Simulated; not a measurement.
Results of a calculation; reference values are marked as such.
All-electron atom: the germanium ion Ge0.5+ in [Ar] 3d10 4s2 4p(up 1, down 0.5) (fractional occupations, a model configuration).

Level of theory: scalar-relativistic Kohn-Sham, BLYP, spin-polarised, spherical densities, finite nucleus; Fermi nuclear charge, rms radius 4.0742 fm (a radial shooting solver on a logarithmic mesh with Libxc functionals).

Energy parts (eV):
total: -57120.042
kinetic: 58156.978
electron-nucleus: -137521.879
Hartree: 24416.295
exchange-correlation: -2171.437

Orbitals (lengths in bohr, moments of r in powers of bohr; r(90%) holds 90 % of the orbital's charge):
| orbital | occ. | eigenvalue (eV) | <r> | r(90%) |
|---|---|---|---|---|
| 1s up | 1 | -10968.11 | 0.04700 | 0.0840 |
| 1s down | 1 | -10968.09 | 0.04700 | 0.0840 |
| 2s up | 1 | -1376.206 | 0.2101 | 0.325 |
| 2s down | 1 | -1376.200 | 0.2101 | 0.325 |
| 2p up | 3 | -1203.398 | 0.1837 | 0.300 |
| 2p down | 3 | -1203.385 | 0.1837 | 0.300 |
| 3s up | 1 | -172.3754 | 0.6243 | 0.934 |
| 3s down | 1 | -172.3560 | 0.6243 | 0.934 |
| 3p up | 3 | -119.6123 | 0.6472 | 0.996 |
| 3p down | 3 | -119.5897 | 0.6471 | 0.996 |
| 3d up | 5 | -33.4201 | 0.7371 | 1.25 |
| 3d down | 5 | -33.3783 | 0.7360 | 1.25 |
| 4s up | 1 | -15.7037 | 2.070 | 3.12 |
| 4s down | 1 | -15.3577 | 2.069 | 3.12 |
| 4p up | 1 | -7.4558 | 2.701 | 4.19 |
| 4p down | 0.5 | -7.1196 | 2.728 | 4.25 |

The highest occupied level is 4p down at -7.120 eV. Spin moment in Bohr magnetons: 0.5. Summed over all electrons, <r^2> = 34.03 bohr^2, which gives a Langevin (diamagnetic) susceptibility term of -26.9 x 10^-6 cm^3/mol. The density falls to 0.001 e/bohr^3 at r = 4.20 bohr.

The calculation behind this needed 0.23 s of wall time on one thread (processor not recorded).
